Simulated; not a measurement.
Relative stability

The two ends of one reaction step of CH$_{4}$OSSi, closed shell (PBE0-D4/def2-TZVP).

A:

H1  (0.252, -1.637, -2.372)
S2  (0.513, -1.661, -1.051)
C3  (-0.127, -0.025, -0.730)
Si4  (-0.025, 0.547, 1.108)
O5  (-0.593, 0.682, -1.582)
H6  (-1.409, 0.832, 1.553)
H7  (0.799, 1.779, 1.134)
H8  (0.590, -0.518, 1.938)
(Å)

B:

```json
{"atom": "H1", "x (Å)": "-0.1059", "y (Å)": "-0.3093", "z (Å)": "-2.4561"}
{"atom": "S2", "x (Å)": "0.2456", "y (Å)": "-2.0941", "z (Å)": "-0.6536"}
{"atom": "C3", "x (Å)": "0.0587", "y (Å)": "-0.4818", "z (Å)": "-0.5988"}
{"atom": "Si4", "x (Å)": "0.0022", "y (Å)": "0.4769", "z (Å)": "1.0428"}
{"atom": "O5", "x (Å)": "-0.1124", "y (Å)": "0.2761", "z (Å)": "-1.6786"}
{"atom": "H6", "x (Å)": "-1.4188", "y (Å)": "0.5270", "z (Å)": "1.4689"}
{"atom": "H7", "x (Å)": "0.5103", "y (Å)": "1.8573", "z (Å)": "0.8409"}
{"atom": "H8", "x (Å)": "0.8203", "y (Å)": "-0.2521", "z (Å)": "2.0347"}
```

Computed with an electronic-structure code (basis: def2-TZVPP); correlated methods freeze the cores. B3LYP uses VWN-RPA correlation.

Which structure is lower at CCSD(T), and by how much? (An estimate is asked for; the value comes from the calculation.)

Computed: A, by 0.011 eV (electronic energy, against the other); a gap this small isn't resolved in one triple-zeta basis. By their contacts, A is CH₄OSSi ([O][C]([SiH3])[SH]) and B is CH₄OSSi ([OH][C]([SiH3])[S]).

Do the other methods give the same order? (A judgement: the text doesn't fix the answer.)

The calculation gives: Not all: SPW92, PBE-QIDH, MP2 give the other order.

```json
{"method": "SPW92", "E(B) − E(A) (eV)": "-0.034"}
{"method": "PBE-D4", "E(B) − E(A) (eV)": "0.087"}
{"method": "BLYP-D4", "E(B) − E(A) (eV)": "0.126"}
{"method": "r2SCAN-D4", "E(B) − E(A) (eV)": "0.070"}
{"method": "B97M-V", "E(B) − E(A) (eV)": "0.071"}
{"method": "PBE0-D4", "E(B) − E(A) (eV)": "0.035"}
{"method": "B3LYP-D4", "E(B) − E(A) (eV)": "0.074"}
{"method": "r2SCAN0-D4", "E(B) − E(A) (eV)": "0.020"}
{"method": "BHLYP-D4", "E(B) − E(A) (eV)": "0.030"}
{"method": "CAM-B3LYP-D4", "E(B) − E(A) (eV)": "0.048"}
{"method": "wB97X-V", "E(B) − E(A) (eV)": "0.070"}
{"method": "wB97M-V", "E(B) − E(A) (eV)": "0.014"}
{"method": "B2PLYP", "E(B) − E(A) (eV)": "0.039"}
{"method": "PBE-QIDH", "E(B) − E(A) (eV)": "-0.010"}
{"method": "RPA on PBE", "E(B) − E(A) (eV)": "0.047"}
{"method": "HF", "E(B) − E(A) (eV)": "0.070"}
{"method": "MP2", "E(B) − E(A) (eV)": "-0.027"}
{"method": "CCSD", "E(B) − E(A) (eV)": "0.023"}
{"method": "CCSD(T)", "E(B) − E(A) (eV)": "0.011"}
```

No T1 diagnostic of these runs exceeds 0.018.

Labels in which every atom is bracketed show which atoms are joined, not bond orders.

For scale, one of the runs: CCSD(T)/def2-TZVPP, 202 basis functions, launched by `dft run in.yaml --threads 4 --pin off --events-out ev --progress --plain --max-ram 9574MiB`. Hardware: 4 CPU threads of an Arm Neoverse V1, shared host. Wall time 39 s; peak host memory 2.4 GiB.
